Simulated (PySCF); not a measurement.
Cl2Mg, charge -1, doublet, at a GFN2-xTB geometry (such geometries of metal compounds can be far from the true shape) (a state made from the parent by changing its charge; the spin is typed, not shown lowest) (in this run its highest filled SCF level lies above zero, so its values depend strongly on the basis, on diffuse functions most of all). Base run: DF-TPSS/aug-cc-pVTZ (PySCF).

PySCF was given this input:
```python
from pyscf import gto, scf, dft
import numpy

mol = gto.Mole()
mol.atom = '''
    Mg    0.00000000    0.00000000    0.00000000
    Cl    0.00000000    0.00000000    2.32022441
    Cl   -0.00000000   -0.00000000   -2.32022441
'''
mol.basis = 'aug-cc-pvtz'
mol.charge = -1
mol.spin = 1
mol.verbose = 4
mol.build()
print('smallest overlap eigenvalue', numpy.linalg.eigvalsh(mol.intor('int1e_ovlp'))[0])

mf = dft.UKS(mol)
mf.xc = 'tpss'
mf = mf.density_fit(auxbasis='def2-universal-jkfit')
mf.kernel()
```

Variants of this job, named by their change:

| change | ΔE vs base (µEh) | basis functions | orbitals kept | SCF cycles | outcome |
|---|---|---|---|---|---|
| base | 0.0 | 150 | 150 | 9 | converged |
| remove_linear_dep_ threshold = 1e-2 | - | 150 | - | 50 | not converged |
| remove_linear_dep_ threshold = 1e-5 | 0.0 | 150 | 150 | 9 | converged |
| remove_linear_dep_ threshold = 1e-4 | 0.0 | 150 | 150 | 9 | converged |
| remove_linear_dep_ threshold = 1e-6 | 0.0 | 150 | 150 | 9 | converged |
| remove_linear_dep_ threshold = 1e-8 | 0.0 | 150 | 150 | 9 | converged |
| remove_linear_dep_ threshold = 1e-3 | - | 150 | - | 50 | not converged |
| cart = on | -1817 | 177 | 177 | 9 | converged |

Open shells are given as the SCF converged; they aren't shown to be the lowest states, and a large step between rows can be another state.
